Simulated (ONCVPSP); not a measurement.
## Debugging a pseudopotential input (At, ONCVPSP 4.0.1)

Command:

```bash
oncvpsp.x < At.dat > At.out
```

Input:

```
# ATOM AND REFERENCE CONFIGURATION
# atsym  z   nc   nv     iexc    psfile
  At 85.00   13    2        4      cpi
#
#   n    l    f
    1    0    2.00
    2    0    2.00
    2    1    6.00
    3    0    2.00
    3    1    6.00
    3    2   10.00
    4    0    2.00
    4    1    6.00
    4    2   10.00
    4    3   14.00
    5    0    2.00
    5    1    6.00
    5    2   10.00
    6    0    2.00
    6    1    4.00
#
# PSEUDOPOTENTIAL AND OPTIMIZATION
# lmax
    1
#
#   l,   rc,      ep,       ncon, nbas, qcut
    0    1.55    0.00    4    9    3.50
    1    1.60    0.00    3    7    4.30
#
# LOCAL POTENTIAL
# lloc, lpopt,  rc(5),   dvloc0
    4    5    1.50    2.00
#
# VANDERBILT-KLEINMAN-BYLANDER PROJECTORs
# l, nproj, debl
    0    1    3.40
    1    1    3.80
#
# MODEL CORE CHARGE
# icmod, fcfact, rcfact
    0    0.00    0.00
#
# LOG DERIVATIVE ANALYSIS
# epsh1, epsh2, depsh
   -3.00    5.00    0.02
#
# OUTPUT GRID
# rlmax, drl
    6.00    0.01
#
# TEST CONFIGURATIONS
# ncnf
    4
# nvcnf
#   n    l    f
    2
    6    0    2.00
    6    1    5.00
#
    2
    6    0    2.00
    6    1    3.00
#
    2
    6    0    2.00
    6    1    2.00
#
    2
    6    0    1.00
    6    1    5.00
#
```

This is an input that runs to its end, with one change: psfile typed as cpi. The unchanged file is no sound one. Note: ghosts flagged at negative energy: s at -77.0 eV; GHOST(+) flagged for p at 1.20 eV. A true bound ghost makes a file unfit for plane-wave use.

Q: How does the run end?

A: The program refuses the input: "test_data: psfile must == psp8 or upf or both".

```
ONCVPSP  (Optimized Norm-Conservinng Vanderbilt PSeudopotential)
scalar-relativistic version 4.0.1

test_data: psfile must == psp8 or upf or both
ERROR: test_data found   1 ERROR; stopping
```
